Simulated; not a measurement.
The numbers below are computed, except where a source is named.
Species: S11+. Configuration: 1s1 2s2 2p2 (not the ground configuration).

Level of theory: scalar-relativistic Kohn-Sham, PBEsol, spin-polarised, spherical densities, finite nucleus; open shells are filled with parallel spins first; Fermi nuclear charge, rms radius 3.2611 fm (a radial shooting solver on a logarithmic mesh with Libxc functionals).

Energy parts (hartree):
| part | energy |
|---|---|
| total | -229.74022 |
| kinetic | 230.84568 |
| electron-nucleus | -486.31833 |
| Hartree | 37.09957 |
| exchange-correlation | -11.36715 |

Orbitals (lengths in bohr, moments of r in powers of bohr; <r^-3> diverges for s and p1/2):
| orbital | occ. | eigenvalue (hartree) | <r^4> | <r^-3> | <r^2> |
|---|---|---|---|---|---|
| 1s up | 1 | -111.7340 | 0.0003626 | - | 0.01194 |
| 1s down | 0 | -108.1085 | 0.0003809 | - | 0.01220 |
| 2s up | 1 | -21.84486 | 0.06428 | - | 0.1955 |
| 2s down | 1 | -21.19487 | 0.06903 | - | 0.2025 |
| 2p up | 2 | -20.64661 | 0.04357 | 132.1 | 0.1500 |
| 2p down | 0 | -19.81063 | 0.04880 | 121.1 | 0.1588 |

The highest occupied level is 2p up at -561.82 eV. The configuration is held as typed, so some empty levels lie below it. The density falls to 0.001 e/bohr^3 at r = 1.19 bohr. Summed over all electrons, <r^2> = 0.7098 bohr^2, which gives a Langevin (diamagnetic) susceptibility term of -0.562 x 10^-6 cm^3/mol. The spin density at the nucleus is 1427 e/bohr^3 (1s 1422, 2s 5). The electron density at the nucleus is 1711 e/bohr^3 (large components only).

The run behind this needed 0.11 s of wall time on one thread (processor not recorded).
